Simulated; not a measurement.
`[AlH2][CH2][AlH2]` + `CC1=C[SiH2]1` → `CC1=C[SiH]1[AlH2]` + `[CH3][AlH2]`  (formal exchange of groups at the Al–C bond)

Calculated with an electronic-structure code (gas phase, PBE0-D4/def2-TZVP geometries, no zero-point term in ΔE). CCSD(T)/CBS adds triple-zeta CCSD(T) − MP2 to the extrapolated MP2 energy (def2 sets, frozen cores). This one scheme is used for every species. Functionals use def2-TZVPP. B3LYP here is the variant with VWN-RPA as its local correlation; programs differ in this.

`[AlH2][CH2][AlH2]`:

Cartesian coordinates in Å:
```
Al -1.525 -0.496 -0.525
C -0.189 0.524 0.437
Al 1.676 0.077 0.175
H -1.992 -0.031 -1.970
H -2.133 -1.816 0.116
H -0.313 1.574 0.143
H -0.402 0.403 1.507
H 2.507 0.778 -0.983
H 2.371 -1.013 1.099
```

`CC1=C[SiH2]1`:

Z-matrix (Å, degrees):
```
C
C 1 1.478
H 1 1.093 2 111.9
H 1 1.093 2 110.4 3 121.2
H 1 1.093 2 110.4 3 -121.2
C 2 1.332 1 138.0 3 -0.1
Si 2 1.815 1 154.1 3 179.9
H 6 1.084 2 135.5 1 0.0
H 7 1.484 2 121.9 1 -75.8
H 7 1.484 2 121.9 1 75.8
```

`CC1=C[SiH]1[AlH2]`:

Cartesian coordinates in Å:
```
C 2.079 -0.508 0.209
C 0.752 -0.290 -0.399
C -0.100 -0.875 -1.213
Si -0.753 0.753 -0.666
Al -2.459 0.828 1.060
H 2.510 -1.468 -0.088
H 2.766 0.291 -0.083
H 2.008 -0.477 1.300
H -0.166 -1.793 -1.785
H -0.619 1.890 -1.627
H -2.556 -0.404 2.059
H -3.462 2.051 1.234
```

`[CH3][AlH2]`:

Z-matrix (Å, degrees):
```
C
Al 1 1.950
H 1 1.093 2 112.5
H 1 1.093 2 112.6 3 123.1
H 1 1.097 2 109.5 3 -118.4
H 2 1.590 1 120.6 3 29.8
H 2 1.590 1 120.6 3 -151.5
```

| level | ΔE (kcal/mol) |
| --- | --- |
| BLYP | 2.2 |
| B3LYP | 3.1 |
| MP2/def2-TZVPP | 5.0 |
| MP2/def2-QZVPP | 5.3 |

(1) What does CCSD(T)/CBS give? (Best estimate.)

Largest T1 diagnostic among the species: 0.014.

Results:

(1) The calculation gave: +4.1 kcal/mol. The listed levels differ from it by -1.9, -1.0, 0.9, 1.2 kcal/mol.

From BLYP to BHLYP (50 % exact exchange), in def2-TZVPP and without D4, ΔE moves by +2.4 kcal/mol. Leaving LDA and LC-ωPBE aside and taking each functional with its dispersion term where it has one, the values, not all of them listed here, spread over 4.9 kcal/mol, from revPBE-D4 to ωB97M-V. LDA lies +1.4 kcal/mol from PBE without D4.

CCSD(T)/CBS has its own doubt, a few kJ/mol and more with outer-core shells, so smaller differences from it don't rank the levels.

Wall times of runs on species here (7 to 12 atoms): revPBE-D4/def2-TZVPP single point (4 runs), 1.3 to 2.3 s each on 2 to 4 threads; LC-wPBE/def2-TZVPP single point (3 runs), 1.8 to 2.8 s each on 2 to 4 threads; B97M-V/def2-TZVPP single point (4 runs), 4.2 to 11 s each on 2 to 4 threads; MP2/def2-QZVPP single point (3 runs), 13 to 26 s each on 2 to 4 threads; CCSD(T)/def2-TZVPP single point (4 runs), 6 to 73 s each on 2 to 4 threads; CCSD(T)/def2-QZVPP single point, 6.2 min on 2 threads. They ran on Arm Neoverse V2 or Intel Xeon 6975P-C (where recorded). Some hosts were shared, so the times are rough. The program was a development build.
